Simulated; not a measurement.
The numbers below are computed, except where a source is named.
How relativity changes the ionisation of the thorium ion Th2+ ([Rn] 5f1 6d1) to Th3+ ([Rn] 5f1). Spin-unpolarised spherical Kohn-Sham, PBE, point nucleus unless stated (finite: rms radius 5.7848 fm), a radial shooting solver on a logarithmic mesh with Libxc functionals. A level marked "c x" has the speed of light scaled by that factor and shares open shells by 2j + 1; other Dirac levels either fill j = l - 1/2 first or share by 2j + 1.

level                               E(Th2+) (hartree)  E(Th3+) (hartree)  IE (eV)   HOMO  <r> HOMO (bohr)
non-rel.                                  -24363.1741        -24362.4901   18.612     6d            2.747
scalar-rel.                               -26446.9444        -26446.2995   17.547     5f            1.653
scalar-rel., finite nucleus               -26432.7963        -26432.1514   17.549     5f            1.653
Dirac, 2j+1 shares                        -26535.8474        -26535.2041   17.503  5f7/2            1.686
Dirac, low j first                        -26535.8730        -26535.2174   17.839  5f5/2            1.644
Dirac, 2j+1 shares, finite nucleus        -26521.4428        -26520.7995   17.505  5f7/2            1.685
Dirac, c x 1.5                            -25197.2046        -25196.5391   18.109  6d5/2            2.819
Dirac, c x 2                              -24812.3538        -24811.6803   18.328  6d5/2            2.786
Dirac, c x 10                             -24380.2726        -24379.5890   18.600  6d5/2            2.748

NIST Atomic Spectra Database: 18.32 eV (semi-empirical). The relativistic part of the total energy of Th2+ is -2158 hartree (Dirac, 2j+1 shares, finite nucleus), 8.9 % of the non-relativistic value. Spin polarisation and multiplet splitting of open shells are left out at every level.

Beside tabulated values, note that relativity, absent from the non-relativistic runs, is large for the heavy elements, and spin-unpolarised runs miss the spin-polarisation part of the exchange energy of open shells, and scalar-relativistic runs lack spin-orbit coupling.

Cost: 18 timed runs behind this took 0.12 to 0.24 s of wall time each (median 0.2 s), on one thread (processor not recorded).
